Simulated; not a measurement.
Polarisabilities and homonuclear dispersion coefficients (atomic units). Code: a radial shooting solver on a logarithmic mesh with Libxc functionals. Model: scalar-relativistic Kohn-Sham, exchange-only LDA, spin-polarised, spherical densities, finite nucleus; open shells are filled with parallel spins first; Fermi nuclear charge, rms radius of each element as measured or else 0.836 A^(1/3) + 0.57 fm. Response by self-consistent Sternheimer equations with the Hartree and adiabatic exchange-only LDA kernel, the relativistic mass of each level held fixed and spin-orbit coupling left out. "Uncoupled" leaves out the induced potential. Quadrupole and octupole values are given only where no p, d or f shell is open.

| species | configuration | alpha1 (bohr^3) | alpha1, uncoupled | alpha2 (bohr^5) | alpha3 (bohr^7) | C6 | C8 | recommended alpha1 |
|---|---|---|---|---|---|---|---|---|
| Li | [He] 2s1 | 152.4 | 184.1 | 2090 | 64000 | 1260 | 110800 | 164.113 +/- 0.0005 |
| Be+ | [He] 2s1 | 21.36 | 25.78 | 63.88 | 567.2 | 56.96 | 1244 | - |
| B2+ | [He] 2s1 | 6.783 | 8.128 | 7.938 | 34.13 | 8.899 | 82.76 | - |
| C3+ | [He] 2s1 | 2.980 | 3.549 | 1.739 | 4.432 | 2.310 | 11.39 | - |
| N4+ | [He] 2s1 | 1.565 | 1.855 | 0.5233 | 0.8837 | 0.7971 | 2.359 | - |
| O5+ | [He] 2s1 | 0.9212 | 1.087 | 0.1932 | 0.2323 | 0.3306 | 0.6374 | - |
| F6+ | [He] 2s1 | 0.5865 | 0.6896 | 0.08241 | 0.07415 | 0.1560 | 0.2076 | - |
| Ne7+ | [He] 2s1 | 0.3956 | 0.4637 | 0.03911 | 0.02733 | 0.08098 | 0.07777 | - |

Recommended values: Schwerdtfeger and Nagle, table of static dipole polarisabilities (2023 update), measured or computed.

Run times: 8 timed runs behind this took 0.11 to 2.8 s of wall time each (median 0.11 s), on one thread (processor not recorded).
